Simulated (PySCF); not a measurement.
## TiSiH3Cl3O4

The system: TiSiH3Cl3O4, a molecule; neutral, singlet. The structure, one conformer, was relaxed in the gas phase by PBE0-D3(BJ)/def2-SVP. No frequency run checks that it is a minimum.

SMILES: [OH][Ti]([OH])([OH])[O][Si](Cl)(Cl)Cl

```xyz
12

O    -0.757    2.012    1.161
Ti   -0.762    0.312    0.667
O    -2.413   -0.323    0.633
O     0.237   -0.650    1.762
O     0.014    0.175   -0.992
Si    1.313   -0.451   -1.723
Cl    1.128   -2.478   -1.926
Cl    1.555    0.374   -3.572
Cl    2.998   -0.071   -0.615
H    -1.454    2.651    1.337
H    -2.817   -1.130    0.966
H     0.995   -0.450    2.319
```
Atom numbers follow the order of the file, from 1.

Shieldings: GIAO PBE0/pcSseg-1. Shifts are against computed references at the same level: H TMS (σ 31.27 ppm), Si TMS (σ 352.0 ppm). Core levels by delta-SCF with SCAN, pcX-2 on the ionised atom and pcseg-1 elsewhere, spin-free X2C (2p3/2 is the spin-free 2p value less a third of a first-order spin-orbit splitting); from the vacuum level, for chosen atoms.

Q: Give the NMR and core-level values of the distinct atoms.

A: 
```
atoms    bonded to  σ (ppm)  δ (ppm)  core level (eV)
   O1   1 Ti + 1 H    -13.4        -        1s 538.25
  Ti2          4 O   -126.9        -                -
   O3   1 Ti + 1 H    -15.8        -        1s 538.30
   O4   1 Ti + 1 H    -16.7        -        1s 538.35
   O5  1 Si + 1 Ti     11.5        -        1s 537.71
  Si6   3 Cl + 1 O    371.9    -19.9     2p3/2 109.40
  Cl7         1 Si    793.9        -                -
  Cl8         1 Si    801.7        -                -
  Cl9         1 Si    794.8        -                -
  H10          1 O    23.87     7.39                -
  H11          1 O    23.85     7.41                -
  H12          1 O    23.85     7.42                -
```

Values are those of this one static structure; atoms that internal rotation interchanges would show their mean in an NMR spectrum.

Q: Which of O1, O3, O4, O5 holds its core electrons tightest, and by how much against the loosest?

A: O4 (bonded to 1 Ti + 1 H), by 0.64 eV over O5 (bonded to 1 Si + 1 Ti).

Q: By CAM-B3LYP/def2-SVPD (TDDFT singlets, Tamm-Dancoff triplets), where does absorption start?

A: The first singlet with intensity lies at 6.11 eV (f 0.005); what lies below it is dark. The lowest singlet lies at 6.07 eV (f 0.001), the strongest of the first 6 at 6.34 eV (f 0.029), the lowest triplet at 5.72 eV.

The geometry optimisation stopped short of its threshold.

The 3 runs behind this took 12 min in all, one thread each of Arm Neoverse V2 on a shared host, launched as `OMP_NUM_THREADS=1 python cluster_run.py task.json out`.
